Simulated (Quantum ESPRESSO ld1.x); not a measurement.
Values are calculated unless marked as measured or tabulated.
Np XXVIII, 66 electrons, occupied as [Kr] 4d10 4f14 5s2 5p4 (the NIST ground configuration). Code: ld1.x of Quantum ESPRESSO 7.5. Model: Dirac Kohn-Sham, LDA (Slater exchange, Perdew-Zunger correlation), spin-unpolarised, spherical densities, point nucleus; open shells are shared between the two j in proportion to 2j + 1.

Unscreened Slater integrals over Kohn-Sham orbitals (eV). Large and small components are both included.

F0(5p3/2,5p3/2): 35.755
F2(5p3/2,5p3/2): 19.245
F0(5p3/2,5p1/2): 37.173
G2(5p3/2,5p1/2): 18.909
F0(5p3/2,5s1/2): 37.532
G1(5p3/2,5s1/2): 24.211
F0(5p3/2,4f7/2): 43.741
F2(5p3/2,4f7/2): 14.283
G2(5p3/2,4f7/2): 4.2897
G4(5p3/2,4f7/2): 4.0498
F0(5p3/2,4f5/2): 43.857
F2(5p3/2,4f5/2): 14.134
G2(5p3/2,4f5/2): 4.2013
G4(5p3/2,4f5/2): 3.9712
F0(5p1/2,5p1/2): 38.901
F0(5p1/2,5s1/2): 39.332
G1(5p1/2,5s1/2): 27.169
F0(5p1/2,4f7/2): 46.827
G4(5p1/2,4f7/2): 5.0846
F0(5p1/2,4f5/2): 46.962
G2(5p1/2,4f5/2): 5.4766
F0(5s1/2,5s1/2): 39.786
F0(5s1/2,4f7/2): 47.619
G3(5s1/2,4f7/2): 5.6429
F0(5s1/2,4f5/2): 47.757
G3(5s1/2,4f5/2): 5.5111
F0(4f7/2,4f7/2): 72.484
F2(4f7/2,4f7/2): 37.720
F4(4f7/2,4f7/2): 24.438
F6(4f7/2,4f7/2): 17.821
F0(4f7/2,4f5/2): 73.004
F2(4f7/2,4f5/2): 37.929
F4(4f7/2,4f5/2): 24.560
G2(4f7/2,4f5/2): 37.564
G4(4f7/2,4f5/2): 24.334
G6(4f7/2,4f5/2): 17.745
F0(4f5/2,4f5/2): 73.539
F2(4f5/2,4f5/2): 38.157
F4(4f5/2,4f5/2): 24.697

The calculation behind this took 1.5 s on one thread (processor not recorded).
